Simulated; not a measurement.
`[F][Hf]([F])([Cl])[Cl]` + `C#C[SiH2][GeH3]` → `C#[C][Hf]([F])([Cl])[Cl]` + `F[SiH2][GeH3]` at 500 K and 1 bar (redistribution).

Computed with an electronic-structure code on PBE0-D4/def2-TZVP structures; ΔE is electronic, products minus reactants. CBS: MP2 limit from def2 TZ/QZ plus the TZ coupled-cluster correction, frozen cores. def2 core potentials past Kr. For Ge, Hf outer-core shells are correlated without core-valence functions, which leaves a few kJ/mol of doubt a bond. Scalar relativity is left out up to krypton.

```json
{"species": "`[F][Hf]([F])([Cl])[Cl]`", "CCSD(T)/CBS energy (Eh)": "-1167.36631", "H − E (kJ/mol)": "57.6", "S (J/(mol·K))": "417.5"}
{"species": "`C#C[SiH2][GeH3]`", "CCSD(T)/CBS energy (Eh)": "-2444.83967", "H − E (kJ/mol)": "204.1", "S (J/(mol·K))": "421.1"}
{"species": "`C#[C][Hf]([F])([Cl])[Cl]`", "CCSD(T)/CBS energy (Eh)": "-1144.14428", "H − E (kJ/mol)": "109.9", "S (J/(mol·K))": "474.0"}
{"species": "`F[SiH2][GeH3]`", "CCSD(T)/CBS energy (Eh)": "-2468.03899", "H − E (kJ/mol)": "151.9", "S (J/(mol·K))": "378.3"}
```

H − E and S are ideal-gas, rigid-rotor, harmonic terms from PBE0-D4/def2-TZVP. 1 Eh = 2625.50 kJ/mol, R = 8.31446 J/(mol·K).

By hand: ΔE, ΔH, ΔS and ΔG.

ΔE = (-1144.14428) + (-2468.03899) − (-1167.36631) − (-2444.83967) = 0.02271 Eh = 59.6 kJ/mol. Δ(H − E) = 109.9 + 151.9 − 57.6 − 204.1 = 0.1, so ΔH = 59.7 kJ/mol. ΔS = 474.0 + 378.3 − 417.5 − 421.1 = 13.7 J/(mol·K). ΔG = 59.7 − 500 × (13.7)/1000 = 52.9 kJ/mol.

By hand: the equilibrium constant, and the temperature at which ΔG would vanish if ΔH and ΔS stayed fixed.

log₁₀ K = −ΔG/(RT ln 10) = -5.5. ΔG = 0 at ΔH/ΔS = 4358 K, far beyond where these terms or the molecules hold.

The number of gas molecules stays the same, so ΔS is small and ΔH decides. A doubt of 5 kJ/mol in ΔE shifts log₁₀ K by 0.5 here. These are equilibria of isolated gas molecules and say nothing of rates. Largest T1 diagnostic: 0.015 (customary marks: 0.02 for closed shells, 0.045 for open ones).

Wall-clock times of runs on species here (5 to 10 atoms): PBE0-D4/def2-TZVP relaxation (4 runs), 14 to 73 s each; PBE0-D4/def2-TZVP vibrational analysis (4 runs), 70 s to 3.9 min each. They ran on 2 to 4 threads of Arm Neoverse N1 or Arm Neoverse V1 (where recorded). Some hosts were shared with other jobs. The program was a development build.
